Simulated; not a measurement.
The numbers below are computed, except where a source is named.
Os IV, configuration [Xe] 4f14 5d4.5 6d0.5 (fractional occupations, a model configuration).

Level of theory: scalar-relativistic Kohn-Sham, PBE, spin-polarised, spherical densities, finite nucleus; open shells are filled with parallel spins first (spin-orbit coupling, left out, can overturn this in heavy ions); Fermi nuclear charge, rms radius 5.4126 fm (a radial shooting solver on a logarithmic mesh with Libxc functionals).

Energy parts (eV):
total: -469353.69
kinetic: 520006.15
electron-nucleus: -1160554.33
Hartree: 180370.90
exchange-correlation: -9176.40

Orbitals (lengths in bohr, moments of r in powers of bohr):
1s down: occ. 1; eigenvalue (eV) -73880.65; <1/r> 90.42; <r^2> 0.0004336
1s up: occ. 1; eigenvalue (eV) -73880.64; <1/r> 90.42; <r^2> 0.0004336
2s up: occ. 1; eigenvalue (eV) -12896.57; <1/r> 21.17; <r^2> 0.006643
2s down: occ. 1; eigenvalue (eV) -12896.27; <1/r> 21.17; <r^2> 0.006643
2p up: occ. 3; eigenvalue (eV) -11237.26; <1/r> 19.05; <r^2> 0.005532
2p down: occ. 3; eigenvalue (eV) -11237.01; <1/r> 19.05; <r^2> 0.005532
3s up: occ. 1; eigenvalue (eV) -3027.701; <1/r> 7.845; <r^2> 0.04299
3s down: occ. 1; eigenvalue (eV) -3027.605; <1/r> 7.845; <r^2> 0.04299
3p up: occ. 3; eigenvalue (eV) -2540.243; <1/r> 7.212; <r^2> 0.04388
3p down: occ. 3; eigenvalue (eV) -2540.133; <1/r> 7.212; <r^2> 0.04388
3d up: occ. 5; eigenvalue (eV) -1994.891; <1/r> 6.804; <r^2> 0.03637
3d down: occ. 5; eigenvalue (eV) -1994.684; <1/r> 6.804; <r^2> 0.03637
4s up: occ. 1; eigenvalue (eV) -666.2132; <1/r> 3.345; <r^2> 0.2105
4s down: occ. 1; eigenvalue (eV) -665.9342; <1/r> 3.345; <r^2> 0.2105
4p up: occ. 3; eigenvalue (eV) -506.2601; <1/r> 3.033; <r^2> 0.2400
4p down: occ. 3; eigenvalue (eV) -506.0020; <1/r> 3.032; <r^2> 0.2399
4d up: occ. 5; eigenvalue (eV) -307.4554; <1/r> 2.706; <r^2> 0.2769
4d down: occ. 5; eigenvalue (eV) -307.1513; <1/r> 2.707; <r^2> 0.2765
5s up: occ. 1; eigenvalue (eV) -126.7435; <1/r> 1.334; <r^2> 1.133
5s down: occ. 1; eigenvalue (eV) -124.2645; <1/r> 1.348; <r^2> 1.116
4f up: occ. 7; eigenvalue (eV) -86.6374; <1/r> 2.238; <r^2> 0.3833
4f down: occ. 7; eigenvalue (eV) -86.0949; <1/r> 2.247; <r^2> 0.3766
5p up: occ. 3; eigenvalue (eV) -86.0030; <1/r> 1.134; <r^2> 1.515
5p down: occ. 3; eigenvalue (eV) -82.8292; <1/r> 1.148; <r^2> 1.492
5d up: occ. 4.5; eigenvalue (eV) -39.3947; <1/r> 0.8181; <r^2> 2.839
5d down: occ. 0; eigenvalue (eV) -35.6302; <1/r> 0.8189; <r^2> 2.876
6d up: occ. 0.5; eigenvalue (eV) -14.5464; <1/r> 0.3093; <r^2> 19.25

The highest occupied level is 6d up at -14.546 eV. The configuration is held as typed, so some empty levels lie below it. The spin density at the nucleus is -27.02 e/bohr^3 (1s -0.18, 2s -2.43, 3s 0.18, 4s 2.75, 5s -27.34). Summed over all electrons, <r^2> = 44.38 bohr^2, which gives a Langevin (diamagnetic) susceptibility term of -35.1 x 10^-6 cm^3/mol. The density falls to 0.001 e/bohr^3 at r = 3.92 bohr. The electron density at the nucleus is 1.789e+06 e/bohr^3 (large components only). Spin moment in Bohr magnetons: 5.

The run behind this took 0.47 s (wall time) on one thread (processor not recorded).
